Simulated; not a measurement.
Program: an electronic-structure code. Geometries: PBE0-D4/def2-TZVP. ΔE: electronic, gas phase. CBS: MP2 limit from def2 TZ/QZ plus the TZ coupled-cluster correction, frozen cores. DFT in def2-TZVPP. Scalar relativity is left out up to krypton. Each species was taken in one conformer, which may not be the lowest.

Consider the formal exchange of groups at a B–S bond: `CBSCN` + `[CH3][ZnH]` → `C[BH][ZnH]` + `CSCN`.

`CBSCN`:

Z-matrix (Å, degrees):
```
C
B 1 1.560
H 1 1.096 2 109.7
H 1 1.091 2 114.8 3 -122.3
H 1 1.096 2 109.7 3 115.2
S 2 1.769 1 121.3 3 122.2
H 2 1.202 1 121.1 3 -57.7
C 6 1.855 2 103.0 1 -178.4
N 8 1.425 6 116.9 2 73.8
H 8 1.089 6 106.6 2 -49.6
H 8 1.091 6 104.7 2 -164.3
H 9 1.012 8 111.1 6 -62.5
H 9 1.012 8 111.7 6 58.1
```

`[CH3][ZnH]`:

Cartesian coordinates in Å:
```
C 0.483 -0.188 -0.483
Zn -0.841 0.328 0.840
H 0.399 0.426 -1.383
H 1.497 -0.071 -0.090
H 0.357 -1.233 -0.778
H -1.894 0.738 1.893
```

`C[BH][ZnH]`:

```xyz
8

C     0.186   -0.662    0.979
B    -0.151   -0.334   -0.504
Zn   -0.363    1.580   -1.310
H     0.009    0.119    1.719
H    -0.214   -1.615    1.338
H     1.282   -0.811    0.941
H    -0.222   -1.285   -1.242
H    -0.526    3.008   -1.922
```

`CSCN`:

```xyz
11

C     0.280    0.427    1.575
S    -0.440    1.326    0.196
C     0.077    0.247   -1.183
N    -0.486   -1.069   -1.259
H    -0.158   -0.568    1.681
H     1.364    0.346    1.471
H     0.058    0.993    2.480
H     1.167    0.170   -1.163
H    -0.194    0.815   -2.076
H    -0.172   -1.653   -0.496
H    -1.497   -1.034   -1.226
```

| species | PBE-D4 energy (Eh) |
| --- | --- |
| `CBSCN` | -558.53565 |
| `[CH3][ZnH]` | -1819.57567 |
| `C[BH][ZnH]` | -1844.96018 |
| `CSCN` | -533.08717 |

(1) Work out ΔE.

Largest T1 diagnostic among the species: 0.014.

Results:

(1) ΔE = (-1844.96018) + (-533.08717) − (-558.53565) − (-1819.57567) = 0.06397 Eh = +40.1 kcal/mol. CCSD(T)/CBS gives +40.0 kcal/mol.

In def2-TZVPP, CCSD(T) changes the Hartree–Fock value by +3.8 kcal/mol (the triples alone add +0.9 kcal/mol) and MP2 changes it by +5.9 kcal/mol.

Wall-clock times of runs on species here (6 to 13 atoms): PBE-D4/def2-TZVPP single point (4 runs), 0.9 to 3.6 s each; PBE0-D4/def2-TZVPP single point (4 runs), 1 to 4 s each; PBE0-D4/def2-TZVP relaxation (4 runs), 3.7 to 41 s each; PBE0-D4/def2-TZVP vibrational analysis (3 runs), 20 s to 3.2 min each; CCSD(T)/def2-TZVPP single point (2 runs), 2.8 to 7.8 min each. They ran on 2 to 4 threads of Arm Neoverse V1 or Arm Neoverse V2. The hosts were shared with other jobs. The program was a development build.
